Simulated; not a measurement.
One start relaxed at several levels (unnamed code in def2-TZVP with def2 ECPs; correlated levels with the program's default frozen cores; the program runs unrestricted): WO2, multiplicity 3.

```xyz
3

W      0.0124     0.0042    -0.6961
O      1.7399    -0.0143     0.3509
O     -1.7523     0.0102     0.3452
```
Charge 0, spin multiplicity 3.

MP2 started from a stationary point reached with r2SCANh/def2-TZVP with def2 ECPs. Bonds are judged by distance (1.2 times the sum of covalent radii, 1.32 for bridging hydrogen, 1.5 where pieces are held stiffly; atoms across a flat four-ring of two O, N, S or halogen bridges, and doubly bridged s-block atoms, are not joined).

The multiplicity alone is fixed; the levels may sit in different spatial states.

```json
[
 {"level": "r2SCANh", "first stationary point": "minimum", "lowering from it (kcal/mol)": "0.0", "final structure": "same bonds, bent, 113°", "point group": "C2v", "O–W bonds (Å)": "1.707", "lowest mode (cm⁻¹)": "320", "rough cost (core-s, shared machine)": "100"},
 {"level": "CAM-B3LYP", "first stationary point": "minimum", "lowering from it (kcal/mol)": "0.0", "final structure": "same bonds, bent, 114°", "point group": "C2v", "O–W bonds (Å)": "1.705", "lowest mode (cm⁻¹)": "315", "rough cost (core-s, shared machine)": "100"},
 {"level": "MP2", "first stationary point": "minimum", "lowering from it (kcal/mol)": "0.0", "final structure": "same bonds, bent, 110°", "point group": "C2v", "O–W bonds (Å)": "1.709", "lowest mode (cm⁻¹)": "331", "rough cost (core-s, shared machine)": "100 (from a pre-relaxed start)"}
]
```

Spin–orbit coupling is left out, which matters for heavy atoms.
r2SCANh: At this level the state lies 1.40 kcal/mol above the end found at multiplicity 1, a state with doubts of its own.
r2SCANh: At the end point <S²> = 2.02.
CAM-B3LYP: At this level the state lies 4.15 kcal/mol above the end found at multiplicity 1, a state with doubts of its own.
CAM-B3LYP: At the end point <S²> = 2.01.
MP2: At this level the state lies 14.5 kcal/mol above the end found at multiplicity 1.
MP2: At the end point <S²> of the reference = 2.10.
